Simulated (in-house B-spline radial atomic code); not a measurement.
B97-1 excitations of Cn

Method: B97-1. Computed with a B-spline radial code for spherical atoms: linear response of the closed shell [Rn] 5f14 6d10 7s2 with the functional's adiabatic kernel; scalar-relativistic (spin-free one-electron X2C), finite nucleus, no spin-orbit coupling, no double excitations, S, P, D and F terms only; shells from n = 5 respond. Only terms of natural parity with L up to 3 were computed.

Spin-orbit coupling is strong here, so these LS terms don't match observed levels.

Command:
```bash
python run_td.py task.json out
```
Settings (radii: box in bohr, nucleus in fm):
```
Z                        112
electrons                112
configuration            [Rn] 5f14 6d10 7s2
hamiltonian              x2c
method                   b97_1
box_radius               75
rms_radius               6.07159
intervals                75
```

Run time, properties included: 9.5 s on 1 thread of Arm Neoverse N1, with other jobs on the host.

The lowest states, in the order of their Tamm-Dancoff energies; the method's threshold (minus the highest occupied level) is 9.262 eV. Labels give the largest channel, * marks a mixed state, and oscillator strengths are full-response dipole values. Semilocal kernels can invert the small singlet-triplet splittings of Rydberg terms. Energies in eV:

```tsv
state	full response	Tamm-Dancoff	oscillator strength
6d → 7p 3P	?	?	-
6d → 7p 3F	7.251	7.280	-
6d → 7p 1F	7.468	7.471	-
6d → 7p 1P	7.728	7.755	0.0616
7s → 7p 3P	8.109	8.132	-
6d → 8s 3D	?	?	-
6d → 8s 1D	8.815	8.817	-
7s → 7p 1P*	8.940	-	1.07
```

Where does 6d → 7p 3P lie?

At 7.038 eV in full response, 7.111 eV in Tamm-Dancoff.

Where does 6d → 8s 3D lie?

At 8.771 eV in full response, 8.773 eV in Tamm-Dancoff.

How large is the singlet-triplet splitting of 6d → 7p (F terms) in Tamm-Dancoff?

0.19 eV, from the unrounded values.

What polarisabilities and dispersion coefficient does the method give?

Dipole 28.77 bohr³, quadrupole 162.3 bohr⁵, C6 337.9 hartree·bohr⁶ for two such species. Recommended dipole value: 28 ± 2 bohr³ (Schwerdtfeger and Nagle, table of static dipole polarizabilities (2023 update)), which includes relativity and correlation.
